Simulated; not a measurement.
An input meant for `c1cc2sc1-c1ccc(s1)-c1ccc(s1)-c1ccc(s1)-c1ccc(s1)-c1ccc(s1)-c1ccc(s1)-c1ccc(s1)-c1ccc(s1)-c1ccc(s1)-c1ccc(s1)-c1ccc-2s1` (charge 0, singlet).

```yaml
crystal:
  periodic: [true, true, true]
  atoms:
    - {symbol: C, position_ang: [-5.745520, 6.616212, -0.861322]}
    - {symbol: C, position_ang: [-6.737108, 5.614478, -0.794167]}
    - {symbol: C, position_ang: [-6.217903, 4.317680, -0.707916]}
    - {symbol: S, position_ang: [-4.466817, 4.366420, -0.715131]}
    - {symbol: C, position_ang: [-4.439496, 6.114202, -0.829169]}
    - {symbol: C, position_ang: [-3.198304, 6.838457, -0.886896]}
    - {symbol: C, position_ang: [-2.997231, 8.214288, -1.046184]}
    - {symbol: C, position_ang: [-1.636499, 8.587114, -1.067497]}
    - {symbol: C, position_ang: [-0.757740, 7.507103, -0.925545]}
    - {symbol: S, position_ang: [-1.658105, 6.013556, -0.760128]}
    - {symbol: C, position_ang: [0.680288, 7.517709, -0.906692]}
    - {symbol: C, position_ang: [1.546718, 8.608967, -1.038185]}
    - {symbol: C, position_ang: [2.911642, 8.257048, -0.973708]}
    - {symbol: C, position_ang: [3.128413, 6.886547, -0.790500]}
    - {symbol: S, position_ang: [1.597547, 6.039868, -0.698899]}
    - {symbol: C, position_ang: [4.377720, 6.182910, -0.678809]}
    - {symbol: C, position_ang: [5.677249, 6.702159, -0.700326]}
    - {symbol: C, position_ang: [6.680268, 5.719174, -0.563163]}
    - {symbol: C, position_ang: [6.176726, 4.419851, -0.432558]}
    - {symbol: S, position_ang: [4.425878, 4.442563, -0.485150]}
    - {symbol: C, position_ang: [6.902015, 3.188040, -0.274518]}
    - {symbol: C, position_ang: [8.286346, 2.991538, -0.212339]}
    - {symbol: C, position_ang: [8.657900, 1.640086, -0.048946]}
    - {symbol: C, position_ang: [7.568411, 0.764185, 0.018661]}
    - {symbol: S, position_ang: [6.067236, 1.654851, -0.129017]}
    - {symbol: C, position_ang: [7.574477, -0.663964, 0.188203]}
    - {symbol: C, position_ang: [8.671645, -1.528613, 0.273912]}
    - {symbol: C, position_ang: [8.311727, -2.881205, 0.453310]}
    - {symbol: C, position_ang: [6.928944, -3.089931, 0.509365]}
    - {symbol: S, position_ang: [6.080687, -1.567369, 0.333572]}
    - {symbol: C, position_ang: [6.214548, -4.324587, 0.693321]}
    - {symbol: C, position_ang: [6.729949, -5.614734, 0.862552]}
    - {symbol: C, position_ang: [5.735857, -6.602475, 1.028394]}
    - {symbol: C, position_ang: [4.431780, -6.096043, 0.990573]}
    - {symbol: S, position_ang: [4.464009, -4.361605, 0.747182]}
    - {symbol: C, position_ang: [3.188727, -6.807535, 1.121592]}
    - {symbol: C, position_ang: [2.983754, -8.161815, 1.408750]}
    - {symbol: C, position_ang: [1.622041, -8.529339, 1.454067]}
    - {symbol: C, position_ang: [0.746687, -7.466470, 1.203637]}
    - {symbol: S, position_ang: [1.651202, -5.995536, 0.908972]}
    - {symbol: C, position_ang: [-0.690847, -7.479581, 1.157704]}
    - {symbol: C, position_ang: [-1.561830, -8.553139, 1.375675]}
    - {symbol: C, position_ang: [-2.924141, -8.212175, 1.235927]}
    - {symbol: C, position_ang: [-3.133689, -6.868246, 0.906917]}
    - {symbol: S, position_ang: [-1.599850, -6.033234, 0.770172]}
    - {symbol: C, position_ang: [-4.377664, -6.181561, 0.683982]}
    - {symbol: C, position_ang: [-5.671338, -6.712390, 0.629514]}
    - {symbol: C, position_ang: [-6.669431, -5.743288, 0.391906]}
    - {symbol: C, position_ang: [-6.167217, -4.444026, 0.257084]}
    - {symbol: S, position_ang: [-4.424424, -4.448553, 0.433337]}
    - {symbol: C, position_ang: [-6.888748, -3.222339, 0.020866]}
    - {symbol: C, position_ang: [-8.260601, -3.044481, -0.191039]}
    - {symbol: C, position_ang: [-8.632684, -1.695971, -0.377981]}
    - {symbol: C, position_ang: [-7.556012, -0.804366, -0.313609]}
    - {symbol: S, position_ang: [-6.066850, -1.675788, -0.011446]}
    - {symbol: C, position_ang: [-7.566793, 0.627969, -0.443850]}
    - {symbol: C, position_ang: [-8.666267, 1.487057, -0.550407]}
    - {symbol: C, position_ang: [-8.310488, 2.848831, -0.653306]}
    - {symbol: C, position_ang: [-6.928767, 3.069915, -0.627660]}
    - {symbol: S, position_ang: [-6.075943, 1.547038, -0.479067]}
    - {symbol: H, position_ang: [-5.965493, 7.689924, -0.927996]}
    - {symbol: H, position_ang: [-7.815520, 5.820969, -0.803521]}
    - {symbol: H, position_ang: [-3.827204, 8.925614, -1.150186]}
    - {symbol: H, position_ang: [-1.288497, 9.621757, -1.186040]}
    - {symbol: H, position_ang: [1.186998, 9.636684, -1.179813]}
    - {symbol: H, position_ang: [3.733504, 8.980040, -1.060232]}
    - {symbol: H, position_ang: [5.884421, 7.774747, -0.811277]}
    - {symbol: H, position_ang: [7.755687, 5.940790, -0.556675]}
    - {symbol: H, position_ang: [9.005353, 3.818492, -0.281914]}
    - {symbol: H, position_ang: [9.698392, 1.297403, 0.026021]}
    - {symbol: H, position_ang: [9.709488, -1.176651, 0.205338]}
    - {symbol: H, position_ang: [9.038122, -3.699749, 0.542814]}
    - {symbol: H, position_ang: [7.807355, -5.826543, 0.862845]}
    - {symbol: H, position_ang: [5.952288, -7.670052, 1.166717]}
    - {symbol: H, position_ang: [3.811623, -8.861338, 1.584830]}
    - {symbol: H, position_ang: [1.271077, -9.548620, 1.662800]}
    - {symbol: H, position_ang: [-1.207547, -9.559876, 1.633846]}
    - {symbol: H, position_ang: [-3.749579, -8.922220, 1.378194]}
    - {symbol: H, position_ang: [-5.877026, -7.783793, 0.754060]}
    - {symbol: H, position_ang: [-7.740571, -5.974127, 0.320723]}
    - {symbol: H, position_ang: [-8.969698, -3.882571, -0.213831]}
    - {symbol: H, position_ang: [-9.663272, -1.366689, -0.565623]}
    - {symbol: H, position_ang: [-9.702874, 1.125003, -0.542130]}
    - {symbol: H, position_ang: [-9.039101, 3.665374, -0.742956]}
basis:
  gaussian: {orbitals: cc-pVTZ, fitting: {mean_field: def2-universal-jkfit}}
magnetization: {spin_polarized: true, initial_magnetization: 0}
hamiltonian: {xc: {name: r2SCANh}, dispersion: d3bj}
```

```sh
$ dft run in.yaml --threads 11 --pin off --events-out ev --progress --plain --max-ram 174080MiB --backend cuda --devices 0, --max-vram 75GiB
```

Output, abridged:

```
Error: YAML parse error: error: line 2 column 3: crystal: missing field `lattice` (a structure is typed as `lattice` and `atoms`, a molecule's as `atoms` in Å alone, or read from a run's directory, `checkpoint`)
 --> <input>:2:3
1 | crystal:
2 |   periodic: [true, true, true]
3 |   atoms:
4 |     - {symbol: C, position_ang: [-5.745520, 6.616212, -0.861322]}
```

What is wrong with this run?

The species is marked periodic without a cell. The program refused the input.

Timing: the calculation behind this (84 atoms in its input) lasted 0.05 s of wall time on one NVIDIA H100 GPU, with 11 threads of AMD EPYC 7R13. The host was shared with other jobs. The program was a development build.
